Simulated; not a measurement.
Polarisabilities and homonuclear dispersion coefficients (atomic units). All-electron calculation, scalar-relativistic Kohn-Sham, LDA (Slater exchange, VWN5 correlation), spin-polarised, spherical densities, finite nucleus; open shells are filled with parallel spins first (spin-orbit coupling, left out, can overturn this in heavy ions); Fermi nuclear charge, rms radius of each element as measured or else 0.836 A^(1/3) + 0.57 fm. Program: a radial shooting solver on a logarithmic mesh with Libxc functionals. Response by self-consistent Sternheimer equations with the Hartree and adiabatic LDA kernel, the relativistic mass of each level held fixed and spin-orbit coupling left out. For heavy and open-shell atoms this level of theory can miss by tens of per cent. "Uncoupled" leaves out the induced potential. Quadrupole and octupole values are given only where no p, d or f shell is open.

| species | configuration | alpha1 (bohr^3) | alpha1, uncoupled | C6 | recommended alpha1 |
|---|---|---|---|---|---|
| F | [He] 2s2 2p5 | 4.209 | 4.894 | 11.36 | 3.74 +/- 0.08 |
| Te2+ | [Kr] 4d10 5s2 5p2 | 14.54 | 24.58 | 97.28 | - |
| Se | [Ar] 3d10 4s2 4p4 | 27.58 | 40.90 | 229.9 | 28.9 +/- 1 |
| Cd3+ | [Kr] 4d9 | 3.839 | 5.752 | 17.26 | - |
| Cm | [Rn] 5f7 6d1 7s2 | 127.2 | 245.0 | 1907 | 144 +/- 25 |
| Rn+ | [Hg] 6p5 | 22.44 | 37.26 | 229.5 | - |

Recommended values: Schwerdtfeger and Nagle, table of static dipole polarisabilities (2023 update), measured or computed.

Time and hardware: 6 timed runs behind this took 1.1 to 3.9 s of wall time each (median 1.9 s), on one thread (processor not recorded).
